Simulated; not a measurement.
Consider the redistribution: `[SiH3][SiH]1[SiH2]S1` + `O/C=C/[SiH2]Cl` → `O[SiH]1[SiH2]S1` + `[SiH3]/C=C\[SiH2]Cl`.

Gas-phase electronic energies from the program, PBE0-D4/def2-TZVP geometries. CBS: MP2 limit from def2 TZ/QZ plus the TZ coupled-cluster correction, frozen cores. Double bonds are as drawn, so ΔE can hold a change between cis and trans. Functionals use def2-TZVPP. B3LYP here is the variant with VWN-RPA as its local correlation; programs differ in this. Each species was taken in one conformer, which may not be the lowest.

`[SiH3][SiH]1[SiH2]S1`:

Z-matrix (Å, degrees):
```
Si
Si 1 2.327
H 1 1.487 2 110.7
H 1 1.488 2 110.2 3 -120.5
H 1 1.485 2 108.0 3 119.9
Si 2 2.251 1 121.3 3 -135.5
S 2 2.167 1 113.7 3 -69.6
H 2 1.486 1 115.9 3 65.1
H 6 1.482 2 122.1 1 -157.8
H 6 1.482 2 122.0 1 -2.3
```

`O/C=C/[SiH2]Cl`:

Cartesian coordinates in Å:
```
O 0.553 1.848 -1.509
C 0.343 0.657 -0.917
C -0.222 0.537 0.284
Si -0.489 -1.117 1.015
Cl 0.695 -1.412 2.683
H 0.972 1.723 -2.364
H 0.666 -0.214 -1.487
H -0.515 1.445 0.804
H -0.121 -2.152 0.016
H -1.883 -1.315 1.476
```

`O[SiH]1[SiH2]S1`:

Cartesian coordinates in Å:
```
O -1.734 -1.141 -0.502
Si -0.445 -0.176 -0.800
Si 1.184 0.327 0.662
S -0.373 1.745 0.129
H -2.046 -1.193 0.403
H -0.272 -0.198 -2.265
H 1.128 -0.113 2.078
H 2.558 0.749 0.295
```

`[SiH3]/C=C\[SiH2]Cl`:

Z-matrix (Å, degrees):
```
Si
C 1 1.868
H 1 1.486 2 109.6
H 1 1.484 2 110.6 3 -120.9
H 1 1.487 2 109.2 3 118.4
C 2 1.338 1 126.9 3 113.7
H 2 1.092 1 115.7 3 -65.4
Si 6 1.863 2 126.8 1 0.8
H 6 1.091 2 117.9 1 -178.8
Cl 8 2.061 6 110.5 2 -68.0
H 8 1.482 6 108.9 2 174.4
H 8 1.481 6 112.7 2 52.0
```

```tsv
level	ΔE (kJ/mol)
PBE-D4	-89.1
B3LYP	-106.8
```

What does CCSD(T)/CBS give? (An estimate is asked.)

The program gave: -120.6 kJ/mol. The listed levels differ from it by 31.5, 13.8 kJ/mol.

Largest T1 diagnostic among the species: 0.014.

The D4 term adds −5.5 kJ/mol with B3LYP and −2.9 kJ/mol with PBE0; it sums over pairs of atoms, weighted by their polarisabilities, and B3LYP, whose exchange is more repulsive, gets the larger term. From PBE to PBE0 (25 % exact exchange), in def2-TZVPP and without D4, ΔE moves by −6.9 kJ/mol.

CCSD(T)/CBS has its own doubt, a few kJ/mol and more with outer-core shells, so smaller differences from it don't rank the levels.

Wall times of runs on species here (8 to 12 atoms): PBE-D4/def2-TZVPP single point (4 runs), 2.2 to 4.9 s each on 2 to 4 threads; PBE0-D4/def2-TZVPP single point (4 runs), 2.9 to 7.5 s each on 2 to 4 threads; PBE0-D4/def2-TZVP relaxation (4 runs), 30 to 64 s each on 2 to 4 threads; CCSD(T)/def2-TZVPP single point (4 runs), 86 s to 9.3 min each on 2 to 4 threads; PBE0-D4/def2-TZVP vibrational analysis (2 runs), 2.2 to 4 min each on 2 threads. They ran on Arm Neoverse V1 or Arm Neoverse V2. The hosts were shared with other jobs. The program was a development build.
